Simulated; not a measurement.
Isolated molecules relaxed with PBE0-D4/def2-TZVP; ΔE leaves out vibrations. CBS: MP2 limit from def2 TZ/QZ plus the TZ coupled-cluster correction, frozen cores. This one scheme is used for every species. DFT in def2-TZVPP. One conformer a species, not always the lowest.

`BN[SiH2]C` + `[NH2][AlH2]` → `C[SiH2][NH][AlH2]` + `BN`  (ligand exchange at the Si–N bond)

```json
{"level": "PBE-D4", "ΔE (kJ/mol)": "-15.0", "difference from CCSD(T)/CBS": "-1.8"}
{"level": "r2SCAN-D4", "ΔE (kJ/mol)": "-14.8", "difference from CCSD(T)/CBS": "-1.6"}
{"level": "PBE0-D4", "ΔE (kJ/mol)": "-15.3", "difference from CCSD(T)/CBS": "-2.1"}
{"level": "PBE", "ΔE (kJ/mol)": "-14.3", "difference from CCSD(T)/CBS": "-1.1"}
{"level": "r2SCAN", "ΔE (kJ/mol)": "-14.6", "difference from CCSD(T)/CBS": "-1.4"}
{"level": "MP2/def2-TZVPP", "ΔE (kJ/mol)": "-14.3", "difference from CCSD(T)/CBS": "-1.1"}
{"level": "SCS-MP2/def2-TZVPP", "ΔE (kJ/mol)": "-13.8", "difference from CCSD(T)/CBS": "-0.6"}
{"level": "CCSD(T)/def2-TZVPP", "ΔE (kJ/mol)": "-14.3", "difference from CCSD(T)/CBS": "-1.1"}
{"level": "MP2/def2-QZVPP", "ΔE (kJ/mol)": "-13.6", "difference from CCSD(T)/CBS": "-0.4"}
{"level": "CCSD/CBS(def2)", "ΔE (kJ/mol)": "-12.7", "difference from CCSD(T)/CBS": "0.5"}
{"level": "CCSD(T)/CBS", "ΔE (kJ/mol)": "-13.2", "difference from CCSD(T)/CBS": "0"}
```

Largest T1 diagnostic among the species: 0.012.

CCSD(T)/CBS has its own doubt, a few kJ/mol and more with outer-core shells, so smaller differences from it don't rank the levels.

Wall times of runs on species here (6 to 12 atoms): PBE-D4/def2-TZVPP single point (4 runs), 0.7 to 4.6 s each on 2 to 4 threads; PBE0-D4/def2-TZVP vibrational analysis (3 runs), 9 s to 3.8 min each on 2 threads. The processor was Arm Neoverse V1 (where recorded). Some hosts were shared with other jobs. The program was a development build.
